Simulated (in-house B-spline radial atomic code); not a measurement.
Whole-atom quantities along the 1-electron series, configuration 1s1. Breit and QED terms are first order and not part of the total energy; the density at the nucleus is averaged over the nuclear charge. Computed with an all-electron radial atomic-structure program (B-spline basis): Dirac-Hartree-Fock, average of the configuration, finite nuclei.

```csv
ion,Z,E/Z² (Eh),Σ<r²> (bohr²),n(0)/Z³ (bohr⁻³),Lamb diamagnetic shielding (ppm),self-energy (eV),vacuum polarisation (eV),Dirac less non-relativistic energy (Eh)
Fr86+,87,-0.56357,0.00029867,2.2805,1992,284.29,-65.595,-481.19
Ra87+,88,-0.56546,0.00028959,2.3783,2030.15,297.32,-69.683,-506.91
Ac88+,89,-0.5674,0.0002808,2.499,2069.31,310.89,-74.06,-533.91
Th89+,90,?,?,?,?,?,?,?
Pa90+,91,-0.57142,0.00026408,2.7307,2150.1,339.73,-83.549,-591.43
U91+,92,-0.57348,0.00025614,2.817,2191.56,355.06,-88.617,-621.9
Np92+,93,-0.57564,0.0002484,2.9855,2234.76,371.05,-94.216,-654.23
Pu93+,94,-0.5778,0.00024095,3.0829,2278.25,387.73,-99.914,-687.46
Am94+,95,?,?,?,?,?,?,?
Cm95+,96,-0.58239,0.00022665,3.423,2369.87,423.22,-112.79,-759.31
Bk96+,97,-0.58477,0.00021982,3.5955,2417.39,442.08,-119.79,-797.57
Cf97+,98,-0.5872,0.00021321,3.7669,2466.08,461.71,-127.19,-837.44
Es98+,99,-0.5897,0.00020678,3.9579,2516.23,482.14,-135.09,-879.16
Fm99+,100,-0.59226,0.00020055,4.1473,2567.66,503.44,-143.44,-922.62
Md100+,101,-0.5949,0.00019448,4.3623,2620.75,525.64,-152.38,-968.11
No101+,102,-0.59762,0.00018859,4.591,2675.43,548.82,-161.89,-1015.62
Lr102+,103,-0.60039,0.00018287,4.8097,2731.47,573.04,-171.9,-1065.04
Rf103+,104,-0.60326,0.0001773,5.0672,2789.55,598.38,-182.68,-1116.86
Db104+,105,-0.60621,0.00017188,5.3415,2849.49,624.94,-194.16,-1170.98
Sg105+,106,?,?,?,?,?,?,?
Bh106+,107,-0.61237,0.00016147,5.9458,2975.35,682.13,-219.45,-1286.57
Hs107+,108,-0.6156,0.00015646,6.2905,3041.66,712.53,-233.45,-1348.38
Mt108+,109,-0.61888,0.00015162,6.6028,3109.49,744.18,-248.08,-1412.45
```

**Question.** Fill in the row of Th89+.

**Answer.** E/Z² (Eh): -0.56937; Σ<r²> (bohr²): 0.00027232; n(0)/Z³ (bohr⁻³): 2.5872; Lamb diamagnetic shielding (ppm): 2109.02; self-energy (eV): 325.02; vacuum polarisation (eV): -78.601; Dirac less non-relativistic energy (Eh): -561.88.

**Question.** Fill in the row of Am94+.

**Answer.** E/Z² (Eh): -0.58005; Σ<r²> (bohr²): 0.0002337; n(0)/Z³ (bohr⁻³): 3.2304; Lamb diamagnetic shielding (ppm): 2323.28; self-energy (eV): 405.11; vacuum polarisation (eV): -106.1; Dirac less non-relativistic energy (Eh): -722.48.

**Question.** Fill in the row of Sg105+.

**Answer.** E/Z² (Eh): -0.60925; Σ<r²> (bohr²): 0.0001666; n(0)/Z³ (bohr⁻³): 5.6339; Lamb diamagnetic shielding (ppm): 2911.39; self-energy (eV): 652.82; vacuum polarisation (eV): -206.4; Dirac less non-relativistic energy (Eh): -1227.51.

**Question.** With what power of Z does the column «self-energy (eV)» change over this range?

**Answer.** A fit of the logarithm of its size against log Z from Z = 87 to 109 has slope 4.26. One-loop self-energy scales as Z⁴F(Zα), where F varies slowly.

Run times: 46 timed runs behind this needed 0.01 to 0.21 s of wall time each (median 0.06 s), on one thread (processor not recorded).
